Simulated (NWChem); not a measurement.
CH$_{2}$ClNO$_{2}$Si; SMILES O[Si@@]1(Cl)N=CO1

```xyz
8

O      1.8945     0.2518     0.0319
Si     0.2874    -0.0258    -0.0517
Cl    -0.6185     1.7955    -0.0138
N     -0.3621    -1.2679    -1.1406
C     -0.7252    -1.8256    -0.0395
O     -0.3738    -1.1340     1.1121
H      2.4782    -0.5146    -0.0769
H     -1.2676    -2.7611     0.1040
```
Atoms are numbered in this order, from 1.

All runs: NWChem. Geometry: optimised at B3LYP/6-31G* (spherical d). Vertical excitations in the gas phase; the lowest state need not have the same character in each row.

For level BHandHLYP/def2-SVP, TDA:

| Property | Result |
|---|---|
| lowest excitation, singlet (eV) | 5.79 |
| orbital gap (eV) | 10.16 |

**Question.** What are these values for level Hartree-Fock/def2-SVP, CIS?

**Answer.** The lowest excitation, singlet (eV) comes out as 6.55. The orbital gap (eV) is 15.21.
